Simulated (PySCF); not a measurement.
**Orbital energies and ionisation energy**

Species: C4H11NSi.
Z-matrix (Å and degrees, PBE0-D3(BJ)/def2-SVP geometry), rows numbered from 1:
```
C 
N   1  1.2611
Si  2  1.7612  1  124.87
C   3  1.8818  2  107.46  1   119.92
C   4  1.5297  3  115.80  2   161.90
C   5  1.5219  4  114.03  3    61.10
H   1  1.1070  2  120.63  3  -178.93
H   1  1.1132  2  124.53  3     1.10
H   3  1.4948  2  107.29  1  -121.73
H   3  1.5049  2  110.77  1    -3.27
H   4  1.1050  3  108.00  2   -73.63
H   4  1.1036  3  105.67  2    39.28
H   5  1.1036  4  109.13  3  -176.54
H   5  1.1040  4  109.23  3   -61.55
H   6  1.1026  5  111.84  4   -62.12
H   6  1.1005  5  111.44  4   177.85
H   6  1.1022  5  111.26  4    57.68
```

Level: CAM-B3LYP/def2-SVPD (PySCF). Frontier orbitals with their largest atomic shares (Löwdin; up to four atoms above 4 %):

| orbital | ε (eV) | main atoms |
| --- | --- | --- |
| HOMO−3 | -10.87 | C5 24 %, H14 14 %, C6 14 %, C4 12 % |
| HOMO−2 | -10.46 | Si3 28 %, H9 19 %, H10 15 %, N2 8 % |
| HOMO−1 | -9.60 | C4 29 %, Si3 19 %, C5 12 %, H13 7 % |
| HOMO | -8.44 | ? |
| LUMO | 0.35 | C1 41 %, N2 34 %, H8 7 %, H7 7 % |
| LUMO+1 | 1.40 | C6 19 %, C5 14 %, Si3 9 %, C4 8 % |
| LUMO+2 | 1.46 | C1 30 %, Si3 27 %, H8 10 %, H10 8 % |

What vertical ionisation energy does ΔSCF give, and how far is −ε(HOMO) from it?

ΔSCF: 9.25 eV (892 kJ/mol; threshold wavelength 134 nm); ⟨S²⟩ of the doublet left behind is 0.762, against 0.75 for a pure doublet. −ε(HOMO) is 8.44 eV, 0.81 eV below it. For the exact functional −ε(HOMO) would equal the first vertical ionisation energy; CAM-B3LYP (range-separated hybrid) falls short of its own ΔSCF value by 9 %.

On which atoms does the HOMO lie?

N2 (C=N nitrogen) 58 %, C1 (C=N carbon) 16 %, Si3 (SiH2 silicon) 9 %, H8 (hydrogen on a C=N carbon) 6 %, so more than half of it is on one atom. The HOMO−1 lies 1.16 eV lower.

What total energies stand behind the ΔSCF value?

E(N) = -502.93112 Eh and E(N − 1) = -502.59136 Eh at the same geometry, 0.33976 Eh apart.

With α = 84.7 au, estimate the like-pair dispersion coefficient by London's formula C6 = (3/4)α²I.

I = 0.3398 Eh, so C6 ≈ 1830 au, a rough estimate.

What kinetic energy would electrons from this vertical process carry with He II light (40.814 eV)?

40.81 − 9.25 = 31.56 eV.

One conformer (not necessarily the lowest) at the PBE0-D3(BJ)/def2-SVP geometry, without solvent, vibrations or thermal averaging.

Time and hardware: the TDDFT CAM-B3LYP/def2-SVPD run behind this (17 atoms in its input) took 3.4 min on one thread (processor not recorded).
